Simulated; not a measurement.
C3H3, charge +1, singlet, geometry from GFN2-xTB (a state made from the parent by changing its charge); SVWN5/STO-3G.

Here is a job for the program.
Input:
```yaml
crystal:
  periodic: [false, false, false]
  atoms:
    - {symbol: C, position_ang: [1.30991836, -0.18956670, 0.14913041]}
    - {symbol: C, position_ang: [0.09951087, -0.01440086, 0.01132902]}
    - {symbol: C, position_ang: [-1.21415766, 0.17570855, -0.13822833]}
    - {symbol: H, position_ang: [2.35816699, -0.34126549, 0.26847048]}
    - {symbol: H, position_ang: [-1.59621101, 1.02636950, -0.70262486]}
    - {symbol: H, position_ang: [-1.93358542, -0.51555000, 0.30076776]}
basis:
  gaussian:
    orbitals: STO-3G
    occupation: {up: {"A1": 6, "B1": 1, "B2": 3}, down: {"A1": 6, "B1": 1, "B2": 3}}
hamiltonian:
  xc: {name: SVWN5}
total_charge: 1
```

The log (banner, timings and long lists left out):

```
Functional definition: SVWN5
the irreps are read with x along [-0.016, 0.548, 0.836], y along [0.180, 0.824, -0.536] and z along [-0.983, 0.142, -0.112] of the geometry given
240 factors; integrals over basis functions are off by at most 4.3e-5 eV
mean field evaluation 1: about -3044.1956 eV, gradient 4.0e1 eV
mean field evaluation 2: about -3050.1347 eV, gradient 1.6e1 eV
mean field evaluation 4: about -3051.1319 eV, gradient 9.0e-2 eV
mean field evaluation 8: about -3051.0832 eV, gradient 2.0e-6 eV
mean field -3051.08324905 eV, -112.1252413043 hartree, gradient 2.2e-6 eV, S^2 0.000000; 0 other end points of the search recorded, 0 dependent functions left out
reference -3051.08326651 eV, -112.1252419458 hartree; 10, 10 occupied and 8, 8 virtual orbitals, 240 factors
Total energy: -3051.08326651 eV, -112.1252419458 hartree
```
